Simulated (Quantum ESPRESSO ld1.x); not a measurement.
Results of a calculation; reference values are marked as such.
Problem. The protactinium ion Pa63+, 28 electrons, occupied as [Ar] 3d10 (the NIST ground configuration). Code: ld1.x of Quantum ESPRESSO 7.5. Model: Dirac Kohn-Sham, revPBE, spin-unpolarised, spherical densities, point nucleus.

Spin-orbit splittings of the eigenvalues, e(l+1/2) - e(l-1/2), with zeta = 2 splitting/(2l+1) and mean radii in bohr:

| shell | occ. | splitting (eV) | zeta (eV) | <r> j=l-1/2 | <r> j=l+1/2 |
|---|---|---|---|---|---|
| 2p | 6 | 3651 | 2434 | 0.04646 | 0.05648 |
| 3p | 6 | 881.1 | 587.4 | 0.1374 | 0.1540 |
| 3d | 10 | ? | ? | 0.1324 | 0.1374 |

Estimate the 3d splitting.

Solution. 183.6 eV (zeta = 73.45 eV).

The run behind this took 1.4 s (wall time) on one thread (processor not recorded).
